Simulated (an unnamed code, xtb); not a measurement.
One start, two levels: [TiF(OH)2]+, start shape: trigonal planar.

```xyz
6

Ti     0.0671     0.5189    -0.0981
F     -0.0429     2.0516    -1.5050
O     -1.6601     0.0444     1.1268
H     -2.2581    -0.6211     0.7521
O      1.9088    -0.6031     0.1424
H      1.9851    -1.3909    -0.4183
```
Charge +1, spin multiplicity 1.

With GFN2-xTB in xtb the first stationary point (minimum) lies 379.0 kJ/mol below the start; the intended bonds are there, in a shape that is pyramidal, angles summing to 354°; point group Cs.

Task: What does PBE0/def2-TZVP, restricted as run in the unnamed code give from the same start?

Result: The same connectivity: the first stationary point (minimum) lies 556.8 kJ/mol below the start; the intended bonds are there, in a shape that is pyramidal, angles summing to 342°; point group Cs.
Bonds (Å): Ti1–F2 1.715, Ti1–O3 1.709, Ti1–O5 1.709, O3–H4 0.966, O5–H6 0.966; angles (°): F2–Ti1–O3 113.2, F2–Ti1–O5 113.2, O3–Ti1–O5 115.3, Ti1–O3–H4 165.5, Ti1–O5–H6 165.5.  Bonds are judged by distance (1.2 times the sum of covalent radii, 1.32 for bridging hydrogen, 1.5 where pieces are held stiffly; atoms across a flat four-ring of two O, N, S or halogen bridges, and doubly bridged s-block atoms, are not joined).
